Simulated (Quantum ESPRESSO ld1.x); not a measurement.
Results of a calculation; reference values are marked as such.
Ionisation ladder of protactinium, from Pa XLV to Pa LXVI. Each ion is in the ground configuration listed by NIST, and IE = E(next ion) - E(this ion). Level of theory: scalar-relativistic Kohn-Sham, LDA (Slater exchange, VWN5 correlation), spin-polarised, spherical densities, point nucleus; open shells are filled with parallel spins first (ld1.x of Quantum ESPRESSO 7.5).

species        configuration  E (hartree)  IE, Delta-SCF (eV)  IE, NIST (eV)       kind  error (eV)
Pa XLV         [Kr] 4d10 4f1   -25973.452              2122.5           2130     theory        -7.5
Pa XLVI            [Kr] 4d10   -25895.451              2505.7           2483     theory       +22.7
Pa XLVII            [Kr] 4d9   -25803.366              2575.1           2550     theory       +25.1
Pa XLVIII           [Kr] 4d8   -25708.733              2644.9           2620     theory       +24.9
Pa XLIX             [Kr] 4d7   -25611.535              2715.0           2696     theory       +19.0
Pa L                [Kr] 4d6   -25511.762              2785.4           2766     theory       +19.4
Pa LI               [Kr] 4d5   -25409.401              2873.1           2837     theory       +36.1
Pa LII              [Kr] 4d4   -25303.816              2945.7           2968     theory       -22.3
Pa LIII             [Kr] 4d3   -25195.565              3018.6           3040     theory       -21.4
Pa LIV              [Kr] 4d2   -25084.633              3091.9           3119     theory       -27.1
Pa LV               [Kr] 4d1   -24971.006              3165.5           3193     theory       -27.5
Pa LVI                  [Kr]   -24854.677              3568.2           3488     theory       +80.2
Pa LVII    [Ar] 3d10 4s2 4p5   -24723.549              3640.6           3558     theory       +82.6
Pa LVIII   [Ar] 3d10 4s2 4p4   -24589.761              3712.1           3637     theory       +75.1
Pa LIX     [Ar] 3d10 4s2 4p3   -24453.344              3802.2           3709     theory       +93.2
Pa LX      [Ar] 3d10 4s2 4p2   -24313.614              3876.0           4077     theory      -201.0
Pa LXI     [Ar] 3d10 4s2 4p1   -24171.175              3948.8           4161     theory      -212.2
Pa LXII        [Ar] 3d10 4s2   -24026.058              4394.2           4370     theory       +24.2
Pa LXIII       [Ar] 3d10 4s1   -23864.575              4477.1           4454  semi-emp.       +23.1
Pa LXIV            [Ar] 3d10   -23700.044              7257.1           7181     theory       +76.1
Pa LXV              [Ar] 3d9   -23433.350              7424.1           7341     theory       +83.1
Pa LXVI             [Ar] 3d8   -23160.521              7592.0           7510     theory       +82.0

Reference values: NIST Atomic Spectra Database (exp. = measured, semi-emp. = semi-empirical, theory = theoretical value adopted there). The ionisation energy per charge of the ion left behind rises most, in proportion, at Pa LXIV ([Ar] 3d10), from 71.065 to 113.39 eV. Open shells are spherical and high-spin; term and fine-structure splittings are not resolved. Spin-orbit splitting is averaged out at the scalar-relativistic level.

Beside tabulated values, note that scalar-relativistic runs lack spin-orbit coupling.

Run times: 23 timed runs behind this took 0.62 to 0.93 s of wall time each (median 0.73 s), on one thread (processor not recorded).
